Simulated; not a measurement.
# Cost against result

Saddle point of CH₆BNS, singlet (CH₆BNS ([CH3][NH][BH][SH]) → CH₅N ([CH3][NH2]) + BHS ([BH][S]) (still joined by a long B–N bond); bonds formed: N2–H5; bonds broken: S4–H5; bonds weakened to dative contacts: B1–N2), PBE0-D4/def2-TZVP structure:

B1  (-0.351, -0.063, 1.323)
N2  (-0.038, 0.529, -0.054)
C3  (0.040, -0.393, -1.185)
S4  (1.029, 0.362, 2.300)
H5  (1.054, 0.832, 0.764)
H6  (-1.341, -0.687, 1.557)
H7  (-0.616, 1.334, -0.278)
H8  (0.375, 0.133, -2.080)
H9  (0.769, -1.171, -0.953)
H10  (-0.920, -0.875, -1.395)
(Å)

Barriers are electronic and count from the start structure reached by relaxing down the imaginary mode.

Program: an electronic-structure code. Basis: as named in each row. Cores are frozen in the correlated methods. B3LYP uses VWN-RPA correlation. Extrapolation: Hartree–Fock as exp(−7.88 √X), correlation as X^−2.97.

Times are rough, for one single point on 4 threads of a shared host (AMD EPYC).

The estimate by CCSD(T) at an estimated basis limit (MP2 extrapolated from triple and quadruple zeta, plus CCSD(T) − MP2 in triple zeta) is 1.902 eV.

| method | basis | time (s) | barrier (eV) | method less estimate |
| --- | --- | --- | --- | --- |
| HF | STO-3G | under 1 | 3.364 | 1.462 |
| PBE-D4 | STO-3G | under 1 | 1.928 | 0.026 |
| SPW92 | def2-SVP | 1 | 1.462 | -0.440 |
| B3LYP-D4 | 6-31G | 2 | 1.880 | -0.021 |
| PBE-D4 | def2-SVP | 2 | 1.604 | -0.298 |
| PBE0-D4 | def2-SVP | 2 | 1.774 | -0.128 |
| SPW92 | def2-TZVPP | 4 | 1.545 | -0.356 |
| BLYP-D4 | def2-TZVPP | 4 | 1.806 | -0.095 |
| PBE-D4 | def2-TZVPP | 4 | 1.670 | -0.232 |
| B3LYP-D4 | def2-TZVPP | 4 | 1.933 | 0.032 |
| wB97M-V | def2-SVP | 4 | 1.871 | -0.031 |
| BHLYP-D4 | def2-TZVPP | 5 | 2.136 | 0.234 |
| CCSD(T) | def2-SVP | 6 | 1.919 | 0.017 |
| r2SCAN-D4 | def2-TZVPP | 6 | 1.794 | -0.108 |
| PBE0-D4 | def2-TZVPP | 6 | 1.832 | -0.070 |
| r2SCAN0-D4 | def2-TZVPP | 7 | 1.905 | 0.003 |
| CAM-B3LYP-D4 | def2-TZVPP | 7 | 2.012 | 0.110 |
| B97M-V | def2-TZVPP | 12 | 1.907 | 0.005 |
| wB97X-V | def2-TZVPP | 13 | 1.992 | 0.090 |
| B2PLYP | def2-TZVPP | 13 | 1.928 | 0.027 |
| RPA on PBE | def2-TZVPP | 13 | 1.887 | -0.014 |
| wB97M-V | def2-TZVPP | 14 | 1.945 | 0.043 |
| PBE-QIDH | def2-TZVPP | 16 | 1.904 | 0.002 |
| MP2 | def2-QZVPP | 36 | 1.821 | -0.080 |
| CCSD(T) | def2-TZVPP | 120 | 1.920 | 0.019 |

All methods are single points on the PBE0-D4 structures.

The T1 diagnostic stays at or below 0.017.

Labels in which every atom is bracketed show which atoms are joined, not bond orders.
